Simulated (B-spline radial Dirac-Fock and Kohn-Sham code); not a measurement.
# Form factor and incoherent scattering function of Au⁵⁹⁺

System: the Au⁵⁹⁺ ion in the configuration [Ar] 3d2.

Level of theory: relativistic Hartree-Fock (Dirac-Fock) wave functions, averaged over the configuration; a radial finite-basis atomic code. f₀ is the Fourier transform of the spherical electron density, S the Waller-Hartree incoherent function, and s = sin θ/λ.

```tsv
s (Å⁻¹)	f₀	S
0	20.000	0.000
0.08	19.983	0.018
0.1	19.973	0.028
0.12	19.961	0.040
0.15	19.939	0.063
0.18	19.912	0.090
0.23	19.857	0.146
0.28	19.788	0.216
0.35	19.670	0.335
0.43	19.506	0.502
0.53	19.256	0.751
0.66	18.864	1.139
0.82	18.288	1.699
1.02	17.445	2.497
1.26	16.301	3.545
1.56	14.761	4.899
1.94	12.802	6.552
2.4	10.658	8.327
2.98	8.547	10.151
3.69	6.869	11.841
4.58	5.679	13.381
5.67	4.734	14.782
7.03	3.697	16.094
```

f₀ starts at the number of electrons, 20, and has fallen to half at s ≈ 2.58 Å⁻¹. The sum of ⟨r²⟩ over the electrons is 0.3697 bohr².

Values without a named source are computed, but for edge energies of neutral atoms, which are taken from tables.
